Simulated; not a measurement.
Values are calculated unless marked as measured or tabulated.
Species: the rubidium ion Rb4+. Configuration: [Ar] 3d10 4s2 4p2 5s1 (not the ground configuration).

Level of theory: Dirac Kohn-Sham, BLYP, spin-unpolarised, spherical densities, finite nucleus; open shells are shared between the two j in proportion to 2j + 1; Fermi nuclear charge, rms radius 4.2036 fm (a radial shooting solver on a logarithmic mesh with Libxc functionals).

Energy parts (Ry):
part                        energy
total                  -5952.29001
kinetic                 6122.49495
electron-nucleus      -14230.48811
Hartree                 2354.50620
exchange-correlation    -198.80305

Orbitals (lengths in bohr, moments of r in powers of bohr; r(max) is where P^2 peaks; r(90%) holds 90 % of the orbital's charge):
| orbital | occ. | eigenvalue (Ry) | r(max) | r(90%) | <r^4> |
|---|---|---|---|---|---|
| 1s1/2 | 2 | -1109.319 | 0.02628 | 0.0721 | 0.00001234 |
| 2s1/2 | 2 | -152.0162 | 0.1496 | 0.275 | 0.002397 |
| 2p1/2 | 2 | -138.3295 | 0.1172 | 0.249 | 0.001630 |
| 2p3/2 | 4 | -133.8566 | 0.1206 | 0.255 | 0.001779 |
| 3s1/2 | 2 | -26.25501 | 0.4508 | 0.757 | 0.1404 |
| 3p1/2 | 2 | -21.34786 | 0.4401 | 0.777 | 0.1551 |
| 3p3/2 | 4 | -20.67325 | 0.4489 | 0.793 | 0.1676 |
| 3d3/2 | 4 | -12.07560 | 0.3905 | 0.845 | 0.2222 |
| 3d5/2 | 6 | -11.96043 | 0.3931 | 0.851 | 0.2281 |
| 4s1/2 | 2 | -6.15065 | 1.208 | 1.94 | 6.067 |
| 4p1/2 | 0.666667 | -4.85871 | 1.307 | 2.15 | 9.120 |
| 4p3/2 | 1.33333 | -4.76589 | 1.329 | 2.19 | 9.694 |
| 4d3/2 | 0 | -2.87032 | 1.653 | 2.86 | 27.91 |
| 4d5/2 | 0 | -2.85934 | 1.661 | 2.87 | 28.34 |
| 5s1/2 | 1 | -2.39904 | 2.769 | 4.09 | 122.4 |
| 5p1/2 | 0 | -2.00304 | 3.090 | 4.57 | 189.1 |
| 5p3/2 | 0 | -1.97897 | 3.129 | 4.62 | 197.4 |

The highest occupied level is 5s1/2 at -32.641 eV. The configuration is held as typed, so some empty levels lie below it. The density falls to 0.001 e/bohr^3 at r = 3.97 bohr.

The run behind this took 0.14 s (wall time) on one thread (processor not recorded).
